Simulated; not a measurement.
Reactions of C2H10OSi2, SMILES `CC[SiH](O)[SiH3]`.

Calculated with an electronic-structure code (gas phase, PBE0-D4/def2-TZVP geometries, no zero-point term in ΔE). CCSD(T)/CBS is the MP2 limit (def2-TZVPP, def2-QZVPP) plus CCSD(T) − MP2 in def2-TZVPP, frozen cores. This one scheme is used for every species, atoms too. No spin–orbit coupling; open shells (•) take unrestricted orbitals. Spin–orbit coupling would lower the free atoms: a little for C, O, Si. Bonds to Br, Ga are less sure, by a few kJ/mol each and by 10 to 20 or more in all where they break to atoms, as the def2 sets lack core-valence functions. Scalar relativity is left out up to krypton. Each species was taken in one conformer, which may not be the lowest.

| reaction | CCSD(T)/CBS(def2) (kJ/mol) |
| --- | --- |
| `CC[SiH](O)[SiH3]` + `CO[SiH](N)O` → `CO[SiH](N)O[SiH3]` + `CC[SiH2]O` | ? |
| `CC[SiH](O)[SiH3]` + H₂ → `CC[SiH2]O` + SiH₄ | -25 |
| `CC[SiH](O)[SiH3]` + ethanol → `CCOC` + `C[SiH](O)[SiH3]` | 28 |
| `CC[SiH](O)[SiH3]` + H₂O → `O[SiH](O)[SiH3]` + ethane | -110 |
| `CC[SiH](O)[SiH3]` + `C=S` → `CC[SiH2][SiH3]` + `OC=S` | 109 |
| `CC[SiH](O)[SiH3]` + H–F → `O[SiH](F)[SiH3]` + ethane | -153 |
| `CC[SiH](O)[SiH3]` → 2 C• + 10 H• + O• + 2 Si• | 5318 |
| `CC[SiH](O)[SiH3]` + `[OH][Ga]([Br])[Br]` → `CC[SiH2]O` + `[SiH3][O][Ga]([Br])[Br]` | -104 |
| `CC[SiH](O)[SiH3]` + H₂O → `CC[SiH](O)O` + SiH₄ | ? |
| `CC[SiH](O)[SiH3]` → `O[SiH2]CC[SiH3]` | ? |

(1) Fill in the missing values. (An estimate is asked.)

Largest T1 diagnostic: 0.018, for `OC=S`.

Answers

(1) The program gave: `CC[SiH](O)[SiH3]` + `CO[SiH](N)O` → `CO[SiH](N)O[SiH3]` + `CC[SiH2]O`: -111.3 kJ/mol; `CC[SiH](O)[SiH3]` + H₂O → `CC[SiH](O)O` + SiH₄: -121.4 kJ/mol; `CC[SiH](O)[SiH3]` → `O[SiH2]CC[SiH3]`: +4.2 kJ/mol.

Wall-clock times of runs on species here (2 to 15 atoms): PBE0-D4/def2-TZVPP single point (21 runs), 0.05 to 12 s each on 2 to 4 threads, plus one NVIDIA H100 GPU for 3 of the runs; PBE0-D4/def2-TZVP vibrational analysis (19 runs), 0.15 s to 5.2 min each on 2 to 4 threads, plus one NVIDIA H100 GPU for 3 of the runs. They ran on various AMD EPYC, Arm Neoverse and Intel Xeon processors (where recorded). Some hosts and some GPUs were shared, so the times are rough. The program was a development build.
